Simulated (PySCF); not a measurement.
# Polarisability and C₆ of Rn (radon, neutral)

[Rn], closed-shell 1S. Computed with PySCF 2.14 in aug-cc-pVTZ-PP with one added diffuse shell each of d, f type with ECP60MDF (6s5p5d3f, 67 functions), with a scalar-relativistic core potential. Coupled (time-dependent) response in atomic units; α is the mean over directions.

```csv
method,mean α (bohr³),C₆ (like pair),S(−4)
UHF,32.79,393.6,177.4
PBE,35.73,435.8,231.1
PBE0,34.29,415.4,203.2
MN15,34.96,418.9,221.5
M06-L,36.41,456.1,228.0
```

S(−4) is the Cauchy moment in α(ω) = α(0) + S(−4) ω² + …

Reference α: 35 ± 2 bohr³ (recommended; Schwerdtfeger and Nagle, table of static dipole polarizabilities (2023 update)). Published C₆: 408.0 (Gould and Bucko (2016)).

α(iu) at PBE:

```json
{"u (hartree)": "0", "α(iu) (bohr³)": "35.73"}
{"u (hartree)": "0.0500", "α(iu) (bohr³)": "35.16"}
{"u (hartree)": "0.100", "α(iu) (bohr³)": "33.61"}
{"u (hartree)": "0.200", "α(iu) (bohr³)": "28.85"}
{"u (hartree)": "0.300", "α(iu) (bohr³)": "23.79"}
{"u (hartree)": "0.500", "α(iu) (bohr³)": "15.99"}
{"u (hartree)": "0.750", "α(iu) (bohr³)": "10.31"}
{"u (hartree)": "1.00", "α(iu) (bohr³)": "7.171"}
{"u (hartree)": "1.50", "α(iu) (bohr³)": "4.105"}
{"u (hartree)": "2.00", "α(iu) (bohr³)": "2.711"}
{"u (hartree)": "3.00", "α(iu) (bohr³)": "1.472"}
{"u (hartree)": "5.00", "α(iu) (bohr³)": "0.6402"}
```

A single London oscillator, α(iu) = α/(1 + u²/ω²), gives C₆ = (3/4) ω α². Matching the computed C₆ needs ω = 4 × 435.8 / (3 × 35.73²) = 0.455 hartree.

Energies and moments cover only the electrons outside the core potential. Spin-orbit coupling, which splits the p, d and f shells strongly at this Z, is absent.
